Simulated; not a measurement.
Relaxation of [NbH4]+ (start shape: square pyramidal with the centre at the apex). Method: PBE0-D3(BJ)/def2-TZVP with def2 ECPs, restricted as run.

Input:
```yaml
crystal:
  periodic: [false, false, false]
  atoms:
    - { symbol: Nb, position_ang: [0.0, 0.0, 0.6733] }
    - { symbol: H, position_ang: [1.8048, 0.0, -0.1683] }
    - { symbol: H, position_ang: [0.0, 1.8048, -0.1683] }
    - { symbol: H, position_ang: [-1.8048, 0.0, -0.1683] }
    - { symbol: H, position_ang: [0.0, -1.8048, -0.1683] }
basis:
  gaussian: { orbitals: def2-TZVP }
hamiltonian:
  xc: pbe0
  dispersion: d3bj
total_charge: 1
magnetization:
  spin_polarized: false
relax:
  f_tol: 0.004
  max_steps: 150
  escape_saddle: false
```

Output:

```
[...]
integrals: 0.01 GiB planned
547 factors; their error is unknown
mean field: 0.14 GiB planned
mean field evaluation 1: about -1600.2912 eV, gradient 1.8e1 eV
mean field evaluation 2: about -1599.4265 eV, gradient 2.6e1 eV
mean field evaluation 4: about -1601.2025 eV, gradient 3.2e0 eV
mean field evaluation 8: about -1601.2321 eV, gradient 2.3e-2 eV
mean field evaluation 16: about -1601.2477 eV, gradient 1.8e-5 eV
mean field -1601.24766140 eV, -58.8447661919 hartree, gradient 1.8e-5 eV, S^2 0.000000; 0 other end points of the search recorded, 0 dependent functions left out
the calculation of the forces begins
reference -1601.24768831 eV, -58.8447671806 hartree; 8, 8 occupied and 56, 56 virtual orbitals, 547 factors
relax step   1: F+E_penalty+E_count = -1601.29807633 eV  Δ(F+E_penalty+E_count) = +0.000e0 eV  max|allowed force component| = 2.375e0 eV/Å  Δτ_max = 0.0000 Å  (30 SCF iters, accepted)
these checks for a lower state are left out or cut short: starts, cluster_reference, orbital_swaps, neighbouring_geometries, increment
integrals: 0.01 GiB planned
547 factors; their error is unknown
mean field: 0.14 GiB planned
mean field -1602.56715411 eV, -58.8932566547 hartree, gradient 1.2e-5 eV, S^2 0.000000; 0 other end points of the search recorded, 0 dependent functions left out
the calculation of the forces begins
reference -1602.56717895 eV, -58.8932575675 hartree; 8, 8 occupied and 56, 56 virtual orbitals, 547 factors
relax step   2: F+E_penalty+E_count = -1602.61761161 eV  Δ(F+E_penalty+E_count) = -1.320e0 eV  max|allowed force component| = 2.836e0 eV/Å  Δτ_max = 0.1949 Å  (36 SCF iters, accepted)
these checks for a lower state are left out or cut short: starts, cluster_reference, orbital_swaps, neighbouring_geometries, increment
integrals: 0.01 GiB planned
547 factors; their error is unknown
mean field: 0.14 GiB planned
mean field evaluation 32: about -1603.2360 eV, gradient 2.2e-4 eV
mean field -1603.23595666 eV, -58.9178346949 hartree, gradient 9.7e-6 eV, S^2 0.000000; 0 other end points of the search recorded, 0 dependent functions left out
the calculation of the forces begins
reference -1603.23598100 eV, -58.9178355893 hartree; 8, 8 occupied and 56, 56 virtual orbitals, 547 factors
relax step   3: F+E_penalty+E_count = -1603.28719073 eV  Δ(F+E_penalty+E_count) = -6.696e-1 eV  max|allowed force component| = 4.902e-1 eV/Å  Δτ_max = 0.1983 Å  (34 SCF iters, accepted)
these checks for a lower state are left out or cut short: starts, cluster_reference, orbital_swaps, neighbouring_geometries, increment
integrals: 0.01 GiB planned
547 factors; their error is unknown
mean field: 0.14 GiB planned
mean field -1603.35038973 eV, -58.9220400325 hartree, gradient 9.8e-6 eV, S^2 0.000000; 0 other end points of the search recorded, 0 dependent functions left out
the calculation of the forces begins
reference -1603.35041433 eV, -58.9220409367 hartree; 8, 8 occupied and 56, 56 virtual orbitals, 547 factors
relax step   4: F+E_penalty+E_count = -1603.40206205 eV  Δ(F+E_penalty+E_count) = -1.149e-1 eV  max|allowed force component| = 6.207e-1 eV/Å  Δτ_max = 0.1022 Å  (34 SCF iters, accepted)
these checks for a lower state are left out or cut short: starts, cluster_reference, orbital_swaps, neighbouring_geometries, increment
integrals: 0.01 GiB planned
547 factors; their error is unknown
mean field: 0.14 GiB planned
mean field -1603.37294881 eV, -58.9228690637 hartree, gradient 2.6e-5 eV, S^2 0.000000; 0 other end points of the search recorded, 0 dependent functions left out
the calculation of the forces begins
reference -1603.37297385 eV, -58.9228699837 hartree; 8, 8 occupied and 56, 56 virtual orbitals, 547 factors
relax step   5: F+E_penalty+E_count = -1603.42475827 eV  Δ(F+E_penalty+E_count) = -2.270e-2 eV  max|allowed force component| = 2.049e-1 eV/Å  Δτ_max = 0.0439 Å  (30 SCF iters, accepted)
these checks for a lower state are left out or cut short: starts, cluster_reference, orbital_swaps, neighbouring_geometries, increment
integrals: 0.01 GiB planned
547 factors; their error is unknown
mean field: 0.14 GiB planned
mean field -1603.37872712 eV, -58.9230814126 hartree, gradient 1.9e-5 eV, S^2 0.000000; 0 other end points of the search recorded, 0 dependent functions left out
the calculation of the forces begins
reference -1603.37875267 eV, -58.9230823514 hartree; 8, 8 occupied and 56, 56 virtual orbitals, 547 factors
relax step   6: F+E_penalty+E_count = -1603.43064964 eV  Δ(F+E_penalty+E_count) = -5.891e-3 eV  max|allowed force component| = 3.283e-2 eV/Å  Δτ_max = 0.0344 Å  (30 SCF iters, accepted)
these checks for a lower state are left out or cut short: starts, cluster_reference, orbital_swaps, neighbouring_geometries, increment
integrals: 0.01 GiB planned
547 factors; their error is unknown
mean field: 0.14 GiB planned
mean field evaluation 64: about -1603.3788 eV, gradient 1.9e-5 eV
mean field -1603.37882646 eV, -58.9230850633 hartree, gradient 8.6e-6 eV, S^2 0.000000; 0 other end points of the search recorded, 0 dependent functions left out
the calculation of the forces begins
reference -1603.37885208 eV, -58.9230860046 hartree; 8, 8 occupied and 56, 56 virtual orbitals, 547 factors
relax step   7: F+E_penalty+E_count = -1603.43076483 eV  Δ(F+E_penalty+E_count) = -1.152e-4 eV  max|allowed force component| = 7.523e-3 eV/Å  Δτ_max = 0.0050 Å  (31 SCF iters, accepted)
these checks for a lower state are left out or cut short: starts, cluster_reference, orbital_swaps, neighbouring_geometries, increment
integrals: 0.01 GiB planned
547 factors; their error is unknown
mean field: 0.14 GiB planned
mean field -1603.37882655 eV, -58.9230850666 hartree, gradient 2.6e-5 eV, S^2 0.000000; 0 other end points of the search recorded, 0 dependent functions left out
the calculation of the forces begins
reference -1603.37885217 eV, -58.9230860081 hartree; 8, 8 occupied and 56, 56 virtual orbitals, 547 factors
relax step   8: F+E_penalty+E_count = -1603.43076652 eV  Δ(F+E_penalty+E_count) = -1.694e-6 eV  max|allowed force component| = 2.300e-3 eV/Å  Δτ_max = 0.0005 Å  (22 SCF iters, accepted)
integrals: 0.01 GiB planned
547 factors; their error is unknown
mean field: 0.14 GiB planned
mean field -1603.37882655 eV, -58.9230850666 hartree, gradient 2.6e-5 eV, S^2 0.000000; 1 other end points of the search recorded, 0 dependent functions left out
the calculation of the forces begins
reference -1603.37885217 eV, -58.9230860081 hartree; 8, 8 occupied and 56, 56 virtual orbitals, 547 factors
Total energy: -1603.43079214 eV, -58.9249947667 hartree
Atom 0 at     0.000000     0.000000     0.877463 Å, force     0.000000    -0.000000     0.002300 eV/Å
Atom 1 at     1.290705    -0.000000    -0.219341 Å, force     0.000603    -0.000000    -0.000575 eV/Å
Atom 2 at    -0.000000     1.290705    -0.219341 Å, force    -0.000000     0.000603    -0.000575 eV/Å
Atom 3 at    -1.290705    -0.000000    -0.219341 Å, force    -0.000603    -0.000000    -0.000575 eV/Å
Atom 4 at     0.000000    -1.290705    -0.219341 Å, force    -0.000000    -0.000603    -0.000575 eV/Å
Dipole moment:    -0.000000    -0.000000     0.806157 e Å
```

Vibrations at the relaxed geometry, end of the output:

```
integrals: 0.01 GiB planned
547 factors; their error is unknown
mean field: 0.14 GiB planned
mean field -1603.37881607 eV, -58.9230846814 hartree, gradient 2.0e-6 eV, S^2 0.000000; 0 other end points of the search recorded, 0 dependent functions left out
the calculation of the forces begins
reference -1603.37884169 eV, -58.9230856231 hartree; 8, 8 occupied and 56, 56 virtual orbitals, 547 factors
Total energy: -1603.43079214 eV, -58.9249947667 hartree
Atom 0 at     0.000000     0.000000     0.877463 Å, force    -0.000000    -0.000000     0.002311 eV/Å
Atom 1 at     1.290705     0.000000    -0.219341 Å, force     0.000601     0.000000    -0.000579 eV/Å
Atom 2 at     0.000000     1.290705    -0.219341 Å, force     0.000000     0.000603    -0.000577 eV/Å
Atom 3 at    -1.290705     0.000000    -0.219341 Å, force    -0.000601    -0.000000    -0.000579 eV/Å
Atom 4 at     0.000000    -1.290705    -0.219341 Å, force    -0.000000    -0.000603    -0.000577 eV/Å
Dipole moment:     0.000000    -0.000000     0.806158 e Å
Vibrations: 366.95 462.73 574.16 574.66 574.66 1993.59 1995.52 1995.52 2020.27 cm⁻¹, zero-point energy 0.654517 eV
```

Outcome: the intended bonds are there, in a shape that is four-coordinate with largest angles of 99° and 99°; minimum. Bonds are judged by distance (1.2 times the sum of covalent radii, 1.32 for bridging hydrogen, 1.5 where pieces are held stiffly; atoms across a flat four-ring of two O, N, S or halogen bridges, and doubly bridged s-block atoms, are not joined).
